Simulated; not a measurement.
The numbers below are computed, except where a source is named.
Problem. Coulomb parameter of the 4d shell of neutral zirconium in the model configuration [Kr] 4d3 5s1, as a second difference U = [E(n + 0.25) + E(n - 0.25) - 2 E(n)] / (0.25)^2 with all orbitals relaxed. "Bare": the charge of the atom changes with n. "Screened": the 5s shell takes up the change at fixed total charge, which measures U(4d,4d) + U(5s,5s) - 2 U(4d,5s). Level of theory: scalar-relativistic Kohn-Sham, LDA (Slater exchange, Perdew-Wang correlation), spin-unpolarised, spherical densities, finite nucleus; Fermi nuclear charge, rms radius 4.2694 fm (a radial shooting solver on a logarithmic mesh with Libxc functionals). Estimate both.

Solution. U(bare) = 6.316 eV, U(screened by 5s) = 0.554 eV, against the Slater integral F0(4d,4d) = 10.048 eV with frozen orbitals. The step up makes a negative ion, whose loosely bound charge lowers the bare value.

Timing: 5 timed runs behind this took 0.13 to 0.14 s of wall time each (median 0.13 s), on one thread (processor not recorded).
